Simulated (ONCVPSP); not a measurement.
Building the ONCV potential for bismuth (PBE, scalar-relativistic).

ONCVPSP 4.0.1 input, shortened (lines: element, Z, core and valence counts, functional; n l f; lmax; l rc ep ncon nbas qcut; lloc lpopt rc5 dvloc0; l nproj debl; icmod fcfact rcfact), PBE, scalar-relativistic:

```
  Bi 83.00   12    3        4      upf
    1    0    2.00
    2    0    2.00
    2    1    6.00
    3    0    2.00
    3    1    6.00
    3    2   10.00
    4    0    2.00
    4    1    6.00
    4    2   10.00
    4    3   14.00
    5    0    2.00
    5    1    6.00
    5    2   10.00
    6    0    2.00
    6    1    1.50
    2
    0    1.55    0.00    4    7    4.30
    1    1.75    0.00    5    8    5.30
    2    1.75    0.00    4    9   10.10
    4    4    1.05    4.00
    0    2    1.80
    1    3    2.70
    2    2    1.30
    3    2.50    1.05
```

All-electron outer shells of the reference configuration (PBE, scalar-relativistic, ld1.x):

```json
{"shell": "4f", "level (eV)": "-165.34", "outermost node (bohr)": "–", "outermost maximum (bohr)": "0.34"}
{"shell": "5p", "level (eV)": "-108.57", "outermost node (bohr)": "0.48", "outermost maximum (bohr)": "0.86"}
{"shell": "5d", "level (eV)": "-39.73", "outermost node (bohr)": "0.51", "outermost maximum (bohr)": "1.03"}
{"shell": "6s", "level (eV)": "-26.31", "outermost node (bohr)": "0.98", "outermost maximum (bohr)": "1.86"}
{"shell": "6p", "level (eV)": "-15.22", "outermost node (bohr)": "1.14", "outermost maximum (bohr)": "2.32"}
```

Does the generator finish with these settings?

No. ONCVPSP 4.0.1 stopped with "optimize: ERROR ps0norm > uunorm, code will stop": the continuity conditions at rc already need more norm inside rc than the all-electron wave has, so norm conservation cannot be met. It happened in the s channel.

The ONCVPSP run behind this lasted 0.28 s of wall time on one thread (processor not recorded).
